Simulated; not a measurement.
Species: La. Configuration: [Kr] 4d10 5s2 5p5.5 5d1 6s2 7s0.5 (fractional occupations, a model configuration). Calculated with a radial shooting solver on a logarithmic mesh with Libxc functionals: Dirac Kohn-Sham, B86b exchange with PBE correlation, spin-unpolarised, spherical densities, finite nucleus; open shells are shared between the two j in proportion to 2j + 1; Fermi nuclear charge, rms radius 4.855 fm.

Radial electron density D(r) = 4 pi r^2 rho(r):

| r (bohr) | D(r) (e/bohr) |
|---|---|
| 0.000883 | 2.112 |
| 0.001045 | 2.816 |
| 0.001236 | 3.740 |
| 0.001462 | 4.948 |
| 0.001729 | 6.515 |
| 0.002045 | 8.531 |
| 0.002419 | 11.10 |
| 0.002885 | 14.49 |
| 0.003413 | 18.52 |
| 0.004037 | 23.41 |
| 0.004776 | 29.21 |
| 0.005649 | 35.90 |
| 0.006683 | 43.33 |
| 0.007905 | 51.22 |
| 0.009352 | 59.07 |
| 0.01106 | 66.24 |
| 0.01309 | 71.92 |
| 0.01548 | 75.36 |
| 0.01831 | 76.09 |
| 0.02184 | 74.08 |
| 0.02583 | 70.56 |
| 0.03056 | 67.38 |
| 0.03614 | 66.85 |
| 0.04276 | 70.77 |
| 0.05058 | 79.09 |
| 0.05983 | 89.25 |
| 0.07078 | 96.59 |
| 0.08372 | 96.81 |
| 0.09904 | 89.15 |
| 0.1172 | 78.21 |
| 0.1386 | 71.61 |
| 0.1639 | 73.94 |
| 0.1955 | 81.73 |
| 0.2313 | 83.39 |
| 0.2736 | 71.95 |
| 0.3236 | 51.51 |
| 0.3828 | 34.51 |
| 0.4528 | 29.46 |
| 0.5357 | 32.84 |
| 0.6337 | 34.41 |
| 0.7496 | 28.93 |
| 0.8867 | 19.72 |
| 1.049 | 12.46 |
| 1.241 | 9.040 |
| 1.468 | 7.613 |
| 1.75 | 6.032 |
| 2.07 | 4.116 |
| 2.449 | 2.496 |
| 2.897 | 1.554 |
| 3.427 | 1.102 |
| 4.054 | 0.8033 |
| 4.796 | 0.5098 |
| 5.673 | 0.2613 |
| 6.711 | 0.1164 |
| 7.939 | 0.06364 |
| 9.391 | 0.05959 |
| 11.11 | 0.06158 |
| 13.25 | 0.04766 |
| 15.67 | 0.02471 |
| 18.54 | 0.009010 |
| 21.93 | 0.002259 |
| 25.94 | 0.0003719 |

D(r) has 5 maxima, at r = 0.0176, 0.0773, 0.219, 0.609, 10.7 bohr, and minima at 0.0342, 0.144, 0.446, 8.74 bohr, inside which lie 2.03, 11.20, 28.92, 56.58 electrons.

Timing: the calculation behind this took 0.25 s (wall time) on one thread (processor not recorded).
